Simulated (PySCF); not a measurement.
Series B-XY, Y = fluoro, computed as singlets and as triplets. Gas-phase values, no solvent. One relaxed conformer stands for each flexible species; it need not be the lowest. Strings in code marks are SMILES.

Quantity: adiabatic spin-state energy, in eV. HF references are unrestricted for open shells and restricted for singlets. Levels without diffuse functions put anions too high.

Level 1: B3LYP-D3(BJ)/def2-TZVPD // B3LYP-D3(BJ)/def2-SVPD (PySCF)
Level 2: PBE-D3(BJ)/def2-TZVPD // B3LYP-D3(BJ)/def2-SVPD (PySCF)
Level 3: SVWN5/6-31G* // B3LYP-D3(BJ)/def2-SVPD (PySCF)
Level 4: HF/6-31G* // B3LYP-D3(BJ)/def2-SVPD (PySCF)

```json
[
 {"species": "`B[B-]F`: multiplicity 3 minus multiplicity 1", "level 2": "0.50", "level 3": "0.80", "level 4": "-0.314"},
 {"species": "`F[B-][SiH3]`: multiplicity 3 minus multiplicity 1", "level 2": "0.183", "level 3": "0.191", "level 4": "-0.47"},
 {"species": "`O[B-]F`: multiplicity 3 minus multiplicity 1", "level 2": "1.96", "level 3": "2.22", "level 4": "1.28"},
 {"species": "`N[B-]F`: multiplicity 3 minus multiplicity 1", "level 2": "1.90", "level 3": "1.77", "level 4": "0.99"},
 {"species": "`F[B-]S`: multiplicity 3 minus multiplicity 1", "level 2": "1.06", "level 3": "1.00", "level 4": "0.68"},
 {"species": "`C=C[B-]F`: multiplicity 3 minus multiplicity 1", "level 2": "0.010", "level 3": "-0.169", "level 4": "-0.92"},
 {"species": "`F[B-]Cl`: multiplicity 3 minus multiplicity 1", "level 2": "1.58", "level 3": "1.77", "level 4": "1.07"}
]
```

**Question.** What does level 1 give for each?

**Answer.** 
- `B[B-]F`: multiplicity 3 minus multiplicity 1: 0.53
- `F[B-][SiH3]`: multiplicity 3 minus multiplicity 1: 0.284
- `O[B-]F`: multiplicity 3 minus multiplicity 1: 2.15
- `N[B-]F`: multiplicity 3 minus multiplicity 1: 2.06
- `F[B-]S`: multiplicity 3 minus multiplicity 1: 1.25
- `C=C[B-]F`: multiplicity 3 minus multiplicity 1: 0.110
- `F[B-]Cl`: multiplicity 3 minus multiplicity 1: 1.75
